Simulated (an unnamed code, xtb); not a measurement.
PBE against B3LYP (VWN5) for SiOCl2, multiplicity 1. Each level is taken at its own relaxed geometries (xtb for GFN2-xTB; the unnamed code for the rest; where no basis is named, def2-TZVP; correlated levels with the program's default frozen cores; DFT functionals carry a dispersion term only where D3 is named).

The structure compared is the lowest at B3LYP (VWN5) among those that both levels reach and that pass the checks made (modes over 15 cm⁻¹, clear bonding, no singlet with degenerate open orbitals and, where defined, T1 under 0.022 for singlets or 0.03 for open shells and <S²> within 0.1 of the pure value). Its geometry at B3LYP (VWN5):

```xyz
4

Si     0.2099     0.0000    -0.0003
Cl    -0.9626     0.0000     1.6434
Cl    -0.9679     0.0000    -1.6403
O      1.7205     0.0001    -0.0028
```
Charge 0, spin multiplicity 1.

| quantity | GFN2-xTB | PBE | B3LYP (VWN5) | MP2 | PBE − B3LYP (VWN5) |
|---|---|---|---|---|---|
| mean Cl–Si bond (Å) | 1.980 | 2.026 | 2.019 | 2.009 | +0.007 |
| mean O–Si bond (Å) | 1.503 | 1.526 | 1.511 | 1.521 | +0.016 |
| highest mode (cm⁻¹) | 1414 | 1217 | 1265 | 1248 | -48 |
| harmonic zero-point energy (kcal/mol) | 4.47 | 4.32 | 4.47 | 4.54 | -0.15 |

The ab initio and DFT runs are restricted. MP2 started from a stationary point reached with B3LYP (VWN5)/def2-TZVP. Only some starts were tried; other isomers or loose complexes may lie lower. Modes are matched by rank, not by symmetry. 

B3LYP (VWN5) is itself an approximate functional, so these are differences between two approximations. Differences are taken before rounding.
Bonds are judged by distance (1.2 times the sum of covalent radii, 1.32 for bridging hydrogen, 1.5 where pieces are held stiffly; atoms across a flat four-ring of two O, N, S or halogen bridges, and doubly bridged s-block atoms, are not joined).
